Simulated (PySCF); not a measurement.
## Cost of response and excited-state runs on `C=C(Cl)/C=C/[C@@H](CC)OC`, C$_{8}$H$_{13}$ClO

Molfile (atoms numbered from 1):
```
C8H13ClO
     RDKit          3D

 23 22  0  0  0  0  0  0  0  0999 V2000
    3.8909   -0.5162   -1.0250 C   0  0  0  0  0  0  0  0  0  0  0  0
    2.9702   -0.7339   -0.0900 C   0  0  0  0  0  0  0  0  0  0  0  0
    3.4546   -1.4247    1.4287 Cl  0  0  0  0  0  0  0  0  0  0  0  0
    1.5636   -0.4328   -0.2472 C   0  0  0  0  0  0  0  0  0  0  0  0
    0.6039   -0.6969    0.6362 C   0  0  0  0  0  0  0  0  0  0  0  0
   -0.8412   -0.3411    0.4209 C   0  0  1  0  0  0  0  0  0  0  0  0
   -1.1627    0.9613    1.1734 C   0  0  0  0  0  0  0  0  0  0  0  0
   -2.6574    1.2523    1.1837 C   0  0  0  0  0  0  0  0  0  0  0  0
   -1.1673   -0.1368   -0.9405 O   0  0  0  0  0  0  0  0  0  0  0  0
   -1.3096   -1.3230   -1.6772 C   0  0  0  0  0  0  0  0  0  0  0  0
    4.9286   -0.7523   -0.8742 H   0  0  0  0  0  0  0  0  0  0  0  0
    3.6139   -0.0928   -1.9742 H   0  0  0  0  0  0  0  0  0  0  0  0
    1.3043    0.0429   -1.1836 H   0  0  0  0  0  0  0  0  0  0  0  0
    0.8309   -1.1621    1.5849 H   0  0  0  0  0  0  0  0  0  0  0  0
   -1.4695   -1.1528    0.8286 H   0  0  0  0  0  0  0  0  0  0  0  0
   -0.6310    1.7699    0.6703 H   0  0  0  0  0  0  0  0  0  0  0  0
   -0.7855    0.8799    2.1943 H   0  0  0  0  0  0  0  0  0  0  0  0
   -3.0280    1.3092    0.1638 H   0  0  0  0  0  0  0  0  0  0  0  0
   -3.1984    0.4677    1.7092 H   0  0  0  0  0  0  0  0  0  0  0  0
   -2.8528    2.1993    1.6808 H   0  0  0  0  0  0  0  0  0  0  0  0
   -1.5571   -1.0250   -2.6945 H   0  0  0  0  0  0  0  0  0  0  0  0
   -0.3859   -1.9128   -1.6845 H   0  0  0  0  0  0  0  0  0  0  0  0
   -2.1192   -1.9450   -1.2737 H   0  0  0  0  0  0  0  0  0  0  0  0
  1  2  2  0
  2  3  1  0
  2  4  1  0
  4  5  2  0
  5  6  1  0
  6  7  1  0
  7  8  1  0
  6  9  1  0
  9 10  1  0
  1 11  1  0
  1 12  1  0
  4 13  1  0
  5 14  1  0
  6 15  1  1
  7 16  1  0
  7 17  1  0
  8 18  1  0
  8 19  1  0
  8 20  1  0
 10 21  1  0
 10 22  1  0
 10 23  1  0
M  END
```

PySCF with density fitting, on 1 thread of an Arm Neoverse V2, shared host. Command: `OMP_NUM_THREADS=1 python excited_run.py task.json out`

Task: How long does this run take, and how much memory?
- excited states, B3LYP/def2-SVP; Tamm-Dancoff; spin-orbit couplings; 6 states; 6 triplets; quadratic response for 4 states; writes grids

Result: 
```csv
run,level,basis functions,wall time,peak memory (GiB)
excited states,B3LYP/def2-SVP,209,71 s,0.96
```
Times from a shared host are rough.
